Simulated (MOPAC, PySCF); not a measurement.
H8Si5, SMILES `[Si]1([SiH2][SiH3])[SiH2][SiH]=1` (Si–Si–Si–Si torsion 94°), neutral singlet in the gas phase. 

Cartesian coordinates (Å):
```xyz
13

Si    -1.9596    -1.4128    -1.6157
Si    -1.8333     0.3721    -0.1062
Si     0.4093     0.7024     0.4251
Si     2.0768     0.3560     1.6923
Si     2.5100     1.2875    -0.3357
H     -1.1296    -1.1008    -2.8074
H     -1.4382    -2.6418    -0.9656
H     -3.3624    -1.6478    -2.0505
H     -2.3771     1.6162    -0.7163
H     -2.5835     0.0771     1.1442
H      2.6132    -0.1518     2.9854
H      3.2082     0.5224    -1.4083
H      2.8900     2.7203    -0.4904
```
Charge 0, spin multiplicity 1.

All levels are single points at this geometry (r2SCAN-D4/def2-TZVP); Pople sets use spherical d functions. Orbital energies aren't observables, and empty levels follow the basis.

B3LYP/6-311+G** in PySCF gives dipole (D) = 0.97.

Problem. Estimate the dipole (D) from each of these levels: PBE-D3(BJ)/def2-TZVP in PySCF; r2SCAN-D4/def2-TZVP in PySCF; B3LYP/3-21G in PySCF; B3LYP/6-31G* in PySCF; B3LYP/LANL2DZ in PySCF; BP86/6-31G* in PySCF; SVWN5/6-31G* in PySCF; HF/3-21G in PySCF; HF/6-31G* in PySCF; PM3 in MOPAC; PM6 in MOPAC; PM7 in MOPAC.

Solution. 
| level | dipole (D) |
|---|---|
| PBE-D3(BJ)/def2-TZVP in PySCF | 0.97 |
| r2SCAN-D4/def2-TZVP in PySCF | 1.00 |
| B3LYP/3-21G in PySCF | 1.08 |
| B3LYP/6-31G* in PySCF | 1.00 |
| B3LYP/LANL2DZ in PySCF | 1.09 |
| BP86/6-31G* in PySCF | 1.00 |
| SVWN5/6-31G* in PySCF | 1.01 |
| HF/3-21G in PySCF | 1.11 |
| HF/6-31G* in PySCF | 1.05 |
| PM3 in MOPAC | 1.01 |
| PM6 in MOPAC | 0.66 |
| PM7 in MOPAC | 2.15 |
